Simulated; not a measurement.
Computed with an electronic-structure code on PBE0-D4/def2-TZVP structures; ΔE is electronic, products minus reactants. CCSD(T)/CBS adds triple-zeta CCSD(T) − MP2 to the extrapolated MP2 energy (def2 sets, frozen cores). Functionals use def2-TZVPP. B3LYP here is the variant with VWN-RPA as its local correlation; programs differ in this. def2 core potentials past Kr. For Sn outer-core shells are correlated without core-valence functions, which leaves a few kJ/mol of doubt a bond. One conformer a species, not always the lowest.

Reaction (ligand exchange at the Si–C bond): `C/N=C\[SiH3]` + `[OH][Sn][O][SiH3]` → `[SiH3][O][Sn][O][SiH3]` + `C=NC`

```json
{"level": "LDA (SPW92)", "ΔE (eV)": "-1.02"}
{"level": "r2SCANh-D4", "ΔE (eV)": "-1.23"}
{"level": "B3LYP", "ΔE (eV)": "-1.26"}
{"level": "r2SCANh", "ΔE (eV)": "-1.22"}
{"level": "r2SCAN0", "ΔE (eV)": "-1.26"}
{"level": "CAM-B3LYP", "ΔE (eV)": "-1.31"}
{"level": "CCSD/def2-TZVPP", "ΔE (eV)": "-1.33"}
{"level": "HF/CBS(def2)", "ΔE (eV)": "-1.58"}
```

(1) What does CCSD(T)/CBS give? (Best estimate.)

Largest T1 diagnostic among the species: 0.016.

Answers

(1) The program gave: -1.29 eV. The listed levels differ from it by 0.27, 0.06, 0.03, 0.07, 0.03, -0.02, -0.04, -0.29 eV.

From PBE to PBE0 (25 % exact exchange), in def2-TZVPP and without D4, ΔE moves by −0.11 eV. Leaving LDA and LC-ωPBE aside and taking each functional with its dispersion term where it has one, the values, not all of them listed here, spread over 0.39 eV, from BHLYP-D4 to revPBE-D4. The D4 term adds −0.04 eV with B3LYP and −0.02 eV with PBE0; it sums over pairs of atoms, weighted by their polarisabilities, and B3LYP, whose exchange is more repulsive, gets the larger term.

CCSD(T)/CBS has its own doubt, a few kJ/mol and more with outer-core shells, so smaller differences from it don't rank the levels.

Wall times of runs on species here (8 to 11 atoms): revPBE-D4/def2-TZVPP single point (4 runs), 1.3 to 3.8 s each on 2 to 4 threads, plus one NVIDIA H100 GPU for one of the runs; PBE0-D4/def2-TZVP vibrational analysis (4 runs), 58 s to 3.1 min each on 2 to 4 threads, plus one NVIDIA H100 GPU for one of the runs. They ran on various AMD EPYC and Arm Neoverse processors (where recorded). Some hosts and some GPUs were shared with other jobs. The program was a development build.
